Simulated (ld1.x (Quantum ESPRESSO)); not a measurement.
# Pseudopotential generation for B: ultrasoft, PBEsol, scalar-relativistic.

boron (B), ultrasoft, made with ld1.x (Quantum ESPRESSO) 7.5 (PBEsol, scalar-relativistic). Core [He], reference 2s2 2p0.5 (charge +0.5). Waves: 2s (bound): rcut 1.10, rcutus 1.30 bohr; 2s channel at -0.05 Ry: rcut 1.10, rcutus 1.30 bohr; 2p (bound): rcut 3.10, rcutus 3.85 bohr; 2p channel at 0.4 Ry: rcut 3.10, rcutus 3.85 bohr. Local part: all-electron potential smoothed inside 1.15 bohr (lloc = -2). Core correction: none. Augmentation charge: PSQ, radius 1.10 bohr.

All-electron outer shells of the reference configuration (PBEsol, scalar-relativistic, ld1.x):

| shell | level (eV) | outermost node (bohr) | outermost maximum (bohr) |
| --- | --- | --- | --- |
| 2s | -14.03 | 0.46 | 1.50 |
| 2p | -8.01 | – | 1.50 |

What the tests gave:

```
Cutoffs needed                            : 15 Ry and 21 Ry (the cutoffs (Ry, on a coarse ladder) from which the occupation-weighted sum of valence levels, in a spherical-Bessel basis at the reference potential, stays within 10 and 1 mRy of its value at 400 Ry)
Ghost test                                : no extra level below or beside the all-electron valence levels (s, p, d, f tested) (spherical-Bessel basis up to 400 Ry, 20 bohr box)
Largest excitation error                  : +50 meV (all-electron minus pseudo) for 2s1 2p0, out of 7 test configurations
Lowest eigenvalue of the overlap operator : 0.56 (s channel)
Density cutoff estimated by the generator : 191 Ry
```

Generation and tests took about 0.92 s on one core of a shared server CPU.
